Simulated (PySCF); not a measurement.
**How methods differ on the excitation energy of Po**

Po [Xe] 4f14 5d10 6s2 6p4 (3P) → Po [Xe] 4f14 5d10 6s1 6p4 7s1 (5P), as a difference of total energies. Computed with PySCF 2.14 in aug-cc-pwCVDZ-PP with ECP60MDF (6s5p4d1f, 48 functions), with scalar relativity through the core potential. Correlated levels: valence: 5s2 5p6 5d10 frozen; valence and next inner shell: nothing frozen outside the core potential. The calculations carry no spin-orbit coupling.

```tsv
method	excitation energy (cm⁻¹)
UHF	125650
LDA	136050
PBE	133340
PBE0	133390
r2SCAN	133810
HSE06	133450
wB97M-V	133770
r2SCANh	133710
B3LYP	134910
MP2 (valence)	123780
SCS-MP2 (valence)	124260
MP2 (valence and next inner shell)	128510
SCS-MP2 (valence and next inner shell)	127960
```

Spin-orbit coupling is strong in these open shells (close to jj coupling). The scalar numbers leave it out and a first-order estimate fails, so it can dominate the gap to the real levels.

The upper state lies above the first ionisation limit, where it may autoionise and the basis confines it. A Rydberg-like electron needs more diffuse functions than a valence basis has.

The promoted electron is Rydberg-like, and one or two diffuse shells describe it only roughly, which tends to raise the upper state.
